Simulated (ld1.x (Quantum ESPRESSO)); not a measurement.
# Before and after: TM potential for Ac (Z = 89)

* Element: Ac (Z = 89)
* Generator: ld1.x (Quantum ESPRESSO) 7.5
* Type: norm-conserving Troullier–Martins (Kleinman–Bylander form)
* Functional: PBEsol
* Relativity: scalar-relativistic
* Frozen core: [Rn]
* Valence charge: 3
* Reference configuration: 6d2 7s1 7p0
* Partial waves: 7s (bound): rc 3.75 bohr; 7p (bound, empty): rc 3.25 bohr; 6d (bound): rc 3.45 bohr; 5f channel at 0.05 Ry: rc 4.00 bohr
* Local potential: all-electron potential smoothed inside 3.65 bohr (lloc = -2)
* Core correction: a·sin(br)/r model core, default radius (core density twice the valence density)

Change: wave 7s (bound): rc 3.75 bohr becomes 7s (bound): rc 2.56 bohr.

Cutoffs: the cutoffs (Ry, on a coarse ladder) from which the occupation-weighted sum of valence levels, in a spherical-Bessel basis at the reference potential, stays within 10 and 1 mRy of its value at 400 Ry; they do not see the model core or the augmentation charge, which bear on the density cutoff. Errors are all-electron minus pseudo energies relative to the spin-unpolarised reference configuration.

Problem. What does the change do?

Solution. The potential gets harder (8 Ry and 10 Ry → 25 Ry and 35 Ry); the bound ghosts move from p to p, s; of the 7 tests that both files solve, the error grows in 2 and shrinks in 5 by more than 15 % and 0.3 meV (median size 17.9 → 8.1 meV). A smaller radius makes the pseudo-wave follow the all-electron one further in, where it bends more sharply, so more plane waves are needed.

```csv
quantity,base,changed
"cutoff, loose",8 Ry,25 Ry
"cutoff, tight",10 Ry,35 Ry
loose cutoff by channel (10 mRy a level),"s 6 Ry, d 6 Ry","s 25 Ry, d 6 Ry"
bound ghosts,p,"s, p"
"error for 6d1 7s2 7p0, meV [ΔE -1.76 eV]",-16,-3.8
"error for 6d1 7s1 7p0, meV [ΔE 4.54 eV]",-23,-5.2
"error for 6d1 7s0 7p0, meV [ΔE 15.78 eV]",-129,-154
"error for 6d1 7s1 7p1, meV [ΔE 1.12 eV]",-12,-8.1
"error for 6d0 7s2 7p1, meV [ΔE -0.31 eV]",-37,-14
"error for 6d1 7s0 7p1, meV [ΔE 8.13 eV]",+18,+27
"error for 6d1 7s0 7p2, meV [ΔE 4.13 eV]",-14,-2.3
s: phases at 4.34 bohr within 0.05 rad from the reference energy up to (Ry; the scan ends near 5),0.3,0.1
p: phases at 4.34 bohr within 0.05 rad from the reference energy up to (Ry; the scan ends near 5),0.1,0.1
d: phases at 4.34 bohr within 0.05 rad from the reference energy up to (Ry; the scan ends near 5),1.0,1.0
f: phases at 4.34 bohr within 0.05 rad from the reference energy up to (Ry; the scan ends near 5),0.4,0.4
```

Base: The cutoffs count occupied waves only; the empty 7p level needs 21 Ry at the loose tolerance. A true bound ghost makes a file unfit for plane-wave use even where its test errors are small: the radial tests pick states by their node count and pass the ghost by.

Cost: of two timed runs behind this, the shorter took 1.8 s of wall time and the longer 2.5 s, on one thread (processor not recorded).
